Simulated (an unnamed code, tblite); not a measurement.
Forces on YMe3 (C₃H₉Y) at its PBE-D4/def2-SVP geometry. Total charge 0; singlet.

In the def2 sets Y takes a core potential; there is no spin–orbit coupling. The xTB rows come from tblite.

GFN1-xTB (tblite), largest force 0.60 eV/Å:

```xyz
13
positions Å, forces eV/Å
Y    -0.639   -0.701    0.185    0.393    0.443   -0.117
C    -1.296    1.376    1.022   -0.292    0.172    0.228
H    -1.800    2.008    0.255    0.170   -0.222    0.338
H    -0.391    1.937    1.354   -0.289   -0.227   -0.142
H    -1.977    1.333    1.906    0.251    0.160   -0.364
C     1.460   -1.127    1.110    0.201   -0.289    0.201
H     2.246   -0.714    0.435   -0.307   -0.116    0.212
H     1.704   -2.207    1.249    0.020    0.472    0.021
H     1.599   -0.632    2.100   -0.015   -0.234   -0.371
C    -0.283   -0.379   -2.099   -0.135   -0.130   -0.361
H     0.621   -0.917   -2.466   -0.370    0.207    0.089
H    -0.111    0.706   -2.295   -0.053   -0.377    0.118
H    -1.132   -0.683   -2.756    0.425    0.141    0.148
```

GFN2-xTB (tblite), largest force 0.82 eV/Å:

```
Y 0.023 0.038 -0.010
C -0.351 0.639 0.374
H 0.217 -0.317 0.379
H -0.325 -0.286 -0.176
H 0.316 0.105 -0.463
C 0.667 -0.302 0.356
H -0.379 -0.127 0.234
H -0.061 0.569 -0.007
H -0.073 -0.267 -0.462
C -0.006 0.003 -0.817
H -0.449 0.236 0.164
H -0.063 -0.438 0.165
H 0.485 0.148 0.264
```

PBE0-D4/def2-TZVP (unnamed code), largest force 0.53 eV/Å:

```
Y 0.153 0.190 -0.051
C -0.169 0.431 0.207
H 0.226 -0.287 0.369
H -0.427 -0.262 -0.148
H 0.309 0.062 -0.401
C 0.446 -0.129 0.206
H -0.362 -0.199 0.315
H -0.073 0.504 -0.046
H -0.051 -0.243 -0.454
C 0.048 0.046 -0.502
H -0.424 0.248 0.149
H -0.086 -0.510 0.090
H 0.410 0.149 0.267
```

Wall times with 13 atoms in the input: PBE0-D4/def2-TZVP single point in the unnamed code, 6 s on 4 threads, on Arm Neoverse V1. The hosts were shared with other jobs. The unnamed code was a development build.
